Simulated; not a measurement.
Consider the isomerisation: `CC(C)[NH][Hf]([OH])([OH])[NH]C(C)C` → `CC[N](C)[Hf]([OH])([OH])[N](C)CC`.

Computed with an electronic-structure code on PBE0-D4/def2-TZVP structures; ΔE is electronic, products minus reactants. CCSD(T)/CBS adds triple-zeta CCSD(T) − MP2 to the extrapolated MP2 energy (def2 sets, frozen cores). DFT in def2-TZVPP. def2 core potentials past Kr. For Hf outer-core shells are correlated without core-valence functions, which leaves a few kJ/mol of doubt a bond. Each species was taken in one conformer, which may not be the lowest.

| level | ΔE (kJ/mol) |
| --- | --- |
| r2SCAN-D4 | 81.4 |
| r2SCAN0-D4 | 83.5 |

(1) What does CCSD(T)/CBS give? (Best estimate.)

Largest T1 diagnostic among the species: 0.014.

Results:

(1) The program gave: +84.8 kJ/mol. The listed levels differ from it by -3.4, -1.3 kJ/mol.

From BLYP to BHLYP (50 % exact exchange), in def2-TZVPP and without D4, ΔE moves by +10.0 kJ/mol. Leaving LDA and LC-ωPBE aside and taking each functional with its dispersion term where it has one, the values, not all of them listed here, spread over 15.2 kJ/mol, from BLYP-D4 to ωB97M-V. LDA lies +4.2 kJ/mol from PBE without D4. At CCSD(T), def2-SVP lies −11.2 kJ/mol from the extrapolated value and def2-TZVPP −4.6 kJ/mol.

CCSD(T)/CBS has its own doubt, a few kJ/mol and more with outer-core shells, so smaller differences from it don't rank the levels.

Wall-clock times of runs on species here (29 atoms): BLYP-D4/def2-TZVPP single point (2 runs), 3.3 to 4 s each; PBE0-D4/def2-TZVPP single point (2 runs), 4.8 to 8.5 s each; wB97M-V/def2-TZVPP single point (2 runs), 6 to 8.5 s each; CCSD(T)/def2-TZVPP single point (2 runs), 1.7 to 1.8 min each. They ran on one NVIDIA H100 GPU, with 11 threads of AMD EPYC 7R13. The hosts were shared with other jobs. The program was a development build.
